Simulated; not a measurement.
Family: H-ended zinc-blende AlP [110] rods of face-fused cages. All species are isolated molecules in the gas phase. Each species was relaxed from one start; no search for lower structures was made at this level. All members: neutral, multiplicity 1. Level: PBE-D3(BJ)/def2-SVP.  The ionisation energy is E(N − 1 electrons) − E(N electrons) at the parent's geometry. The rods are polar: from 2 to 10 cages the dipole moment grows from 7 to 68 D and the HOMO–LUMO gap closes from 4.17 to 0.81 eV. The trend therefore includes the effect of the rod's own electric field as well as of its size, and the intercept of a line in 1/n should not be read as the value for an infinite rod.

```tsv
species	n (atoms other than H)	1/n	vertical ionisation energy (Delta-SCF) (eV)
Al23P23H52 rod of 10 cages	46	0.0217	6.05
Al19P19H44 rod of 8 cages	38	0.0263	withheld
Al15P15H36 rod of 6 cages	30	0.0333	6.79
Al11P11H28 rod of 4 cages	22	0.0455	7.16
Al7P7H20 rod of 2 cages	14	0.0714	7.79
```

Task: Fit vertical ionisation energy (Delta-SCF) = a + b·x to the 4 complete rows by least squares, with x = 1/n. Give a, b and the rms residual, and predict the withheld value.

Result: Means of the 4 rows: x̄ = 0.042975, ȳ = 6.9475 eV. Σ(x − x̄)² = 0.0013606 and Σ(x − x̄)(y − ȳ) = 0.045103, so b = 33.149 and a = ȳ − b·x̄ = 5.523 eV. The rms residual is 0.150 eV. At x = 0.0263 the line gives 6.39 eV. The run for Al19P19H44 rod of 8 cages gave 6.32 eV, so the line is off by 0.07 eV, within twice the rms residual.

Codes: unnamed code.
